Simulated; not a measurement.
The same redistribution along the group B, Al, Ga, In.

Isolated molecules relaxed with PBE0-D4/def2-TZVP; ΔE leaves out vibrations. CCSD(T)/CBS adds triple-zeta CCSD(T) − MP2 to the extrapolated MP2 energy (def2 sets, frozen cores). This one scheme is used for every species. Functionals use def2-TZVPP. Elements past krypton have def2 core potentials. For Ga, In outer-core shells are correlated without core-valence functions, which leaves a few kJ/mol of doubt a bond. Scalar relativity is left out up to krypton. Each species was taken in one conformer, which may not be the lowest.

```tsv
reaction	CCSD(T)/CBS(def2) (kJ/mol)
`COB(S)S` + `BN` → `NB(S)S` + `BOC`	18
`C[O][Al]([SH])[SH]` + `[NH2][AlH2]` → `[NH2][Al]([SH])[SH]` + `C[O][AlH2]`	6
`C[O][Ga]([SH])[SH]` + `[NH2][GaH2]` → `[NH2][Ga]([SH])[SH]` + `C[O][GaH2]`	6
`C[O][In]([SH])[SH]` + `[NH2][InH2]` → `[NH2][In]([SH])[SH]` + `C[O][InH2]`	?
```

Task: Fill in the missing values. (Best estimate.)

Result: Computed: `C[O][In]([SH])[SH]` + `[NH2][InH2]` → `[NH2][In]([SH])[SH]` + `C[O][InH2]`: +0.1 kJ/mol.

Largest T1 diagnostic: 0.017, for `C[O][InH2]`.

Wall-clock times of runs on species here (6 to 10 atoms): PBE0-D4/def2-TZVPP single point (16 runs), 0.45 to 7 s each; PBE0-D4/def2-TZVP vibrational analysis (13 runs), 9 s to 3.9 min each. They ran on 2 to 4 threads of various AMD EPYC and Arm Neoverse processors (where recorded). Some hosts were shared with other jobs. The program was a development build.
